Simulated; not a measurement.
The numbers below are computed, except where a source is named.
Cu IV, 26 electrons, occupied as [Ar] 3d8.

Level of theory: Dirac Kohn-Sham, PBE, spin-unpolarised, spherical densities, point nucleus; open shells are shared between the two j in proportion to 2j + 1; speed of light set to 685.18 atomic units (5 times the physical value, a model run) (a radial shooting solver on a logarithmic mesh with Libxc functionals).

Energy parts (hartree):
| part | energy |
|---|---|
| total | -1638.33862 |
| kinetic | 1638.37116 |
| electron-nucleus | -3879.21223 |
| Hartree | 668.10788 |
| exchange-correlation | -65.60543 |

Orbitals (lengths in bohr, moments of r in powers of bohr; <r^-3> diverges for s and p1/2; r(max) is where P^2 peaks):
orbital  occ.  eigenvalue (hartree)   r(max)     <r^2>  <r^-3>  small-component weight
1s1/2       2             -323.2950  0.03485  0.003747       -                4.33e-04
2s1/2       2             -39.99079   0.1997   0.06706       -                8.15e-05
2p1/2       2             -35.27046   0.1594   0.05285       -                8.09e-05
2p3/2       4             -35.24107   0.1595   0.05291   674.1                8.09e-05
3s1/2       2              -5.77474   0.6197    0.5890       -                1.82e-05
3p1/2       2              -4.29833   0.6198    0.6445       -                1.64e-05
3p3/2       4              -4.29454   0.6201    0.6451   87.42                1.64e-05
3d3/2     3.2              -1.80908   0.5864    0.9252   9.125                1.18e-05
3d5/2     4.8              -1.80859   0.5865    0.9256   9.116                1.18e-05

The highest occupied level is 3d5/2 at -49.214 eV. The density falls to 0.001 e/bohr^3 at r = 2.64 bohr.

Cost: the calculation behind this took 0.1 s (wall time) on one thread (processor not recorded).
